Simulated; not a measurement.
Reaction (formal exchange of groups at a Ga–N bond): `C[NH][GaH2]` + acetaldehyde → `C[C](=O)[GaH2]` + CH₃NH₂

Calculated with an electronic-structure code (gas phase, PBE0-D4/def2-TZVP geometries, no zero-point term in ΔE). CCSD(T)/CBS adds triple-zeta CCSD(T) − MP2 to the extrapolated MP2 energy (def2 sets, frozen cores). This one scheme is used for every species. DFT in def2-TZVPP. For Ga outer-core shells are correlated without core-valence functions, which leaves a few kJ/mol of doubt a bond. Scalar relativity is left out up to krypton.

```csv
level,ΔE (kJ/mol)
revPBE-D4,66.0
revPBE,64.5
```

(1) What does CCSD(T)/CBS give? (Best estimate.)

Largest T1 diagnostic among the species: 0.017.

Results:

(1) The program gave: +77.1 kJ/mol. The listed levels differ from it by -11.1, -12.6 kJ/mol.

From BLYP to BHLYP (50 % exact exchange), in def2-TZVPP and without D4, ΔE moves by +9.9 kJ/mol. At CCSD(T), def2-SVP lies +11.6 kJ/mol from the extrapolated value and def2-TZVPP +1.5 kJ/mol.

CCSD(T)/CBS has its own doubt, a few kJ/mol and more with outer-core shells, so smaller differences from it don't rank the levels.

Wall-clock times of runs on species here (7 to 9 atoms): revPBE-D4/def2-TZVPP single point (4 runs), 0.65 to 2.5 s each; PBE0-D4/def2-TZVP vibrational analysis (4 runs), 21 s to 2.6 min each. They ran on 2 to 4 threads of Arm Neoverse V1 or Arm Neoverse V2 (where recorded). Some hosts were shared, and the program was a development build.
